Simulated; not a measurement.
Consider the formal exchange of groups at the Se–Al bond: `C[CH2][AlH][SeH]` + `FC1C=N1` → `FC1([SeH])C=N1` + `C[CH2][AlH2]`.

Program: an electronic-structure code. Geometries: PBE0-D4/def2-TZVP. ΔE: electronic, gas phase. CBS: MP2 limit from def2 TZ/QZ plus the TZ coupled-cluster correction, frozen cores. Functionals use def2-TZVPP. HSE06 is defined as in plane-wave codes. For Se outer-core shells are correlated without core-valence functions, which leaves a few kJ/mol of doubt a bond. Scalar relativity is left out up to krypton. One conformer a species, not always the lowest.

```json
{"level": "B97M-V", "ΔE (kcal/mol)": "41.8", "difference from CCSD(T)/CBS": "-3.8"}
{"level": "PBE0-D4", "ΔE (kcal/mol)": "45.2", "difference from CCSD(T)/CBS": "-0.4"}
{"level": "HSE06-D4", "ΔE (kcal/mol)": "45.3", "difference from CCSD(T)/CBS": "-0.3"}
{"level": "CAM-B3LYP-D4", "ΔE (kcal/mol)": "43.9", "difference from CCSD(T)/CBS": "-1.7"}
{"level": "ωB97M-V", "ΔE (kcal/mol)": "44.3", "difference from CCSD(T)/CBS": "-1.3"}
{"level": "revPBE", "ΔE (kcal/mol)": "43.2", "difference from CCSD(T)/CBS": "-2.4"}
{"level": "r2SCANh", "ΔE (kcal/mol)": "45.7", "difference from CCSD(T)/CBS": "0.1"}
{"level": "r2SCAN0", "ΔE (kcal/mol)": "46.4", "difference from CCSD(T)/CBS": "0.8"}
{"level": "CCSD(T)/def2-SVP", "ΔE (kcal/mol)": "44.9", "difference from CCSD(T)/CBS": "-0.7"}
{"level": "MP2/CBS(def2)", "ΔE (kcal/mol)": "46.0", "difference from CCSD(T)/CBS": "0.4"}
{"level": "CCSD(T)/CBS", "ΔE (kcal/mol)": "45.6", "difference from CCSD(T)/CBS": "0"}
```

(1) What do rigid-rotor, harmonic-oscillator terms from PBE0-D4/def2-TZVP frequencies (298.15 K, 1 bar) make of the CCSD(T)/CBS value? (Estimate.)

Largest T1 diagnostic among the species: 0.012.

## Answers

(1) The calculation gave: ΔZPE = -3.5 kcal/mol, ΔH = +42.4 kcal/mol, ΔS = 5 J/(mol·K), ΔG = +42.1 kcal/mol.

From r2SCAN to r2SCAN0 (25 % exact exchange), in def2-TZVPP and without D4, ΔE moves by +1.3 kcal/mol. At CCSD(T), def2-SVP lies −0.7 kcal/mol from the extrapolated value and def2-TZVPP −0.9 kcal/mol. Leaving LDA and LC-ωPBE aside and taking each functional with its dispersion term where it has one, the values, not all of them listed here, spread over 4.7 kcal/mol, from B97M-V to r2SCAN0-D4.

CCSD(T)/CBS has its own doubt, a few kJ/mol and more with outer-core shells, so smaller differences from it don't rank the levels.

Wall-clock times of runs on species here (6 to 11 atoms): PBE0-D4/def2-TZVPP single point (4 runs), 1.4 to 3.5 s each; CAM-B3LYP-D4/def2-TZVPP single point (4 runs), 1.7 to 2.5 s each; B3LYP-D4/def2-TZVPP single point (4 runs), 1.9 to 6 s each; B97M-V/def2-TZVPP single point (4 runs), 4.7 to 6.5 s each; PBE0-D4/def2-TZVP relaxation (4 runs), 13 to 44 s each; PBE0-D4/def2-TZVP vibrational analysis (4 runs), 44 s to 1.9 min each. They ran on 2 to 4 threads of Arm Neoverse V1 (where recorded). Some hosts were shared, and the program was a development build.
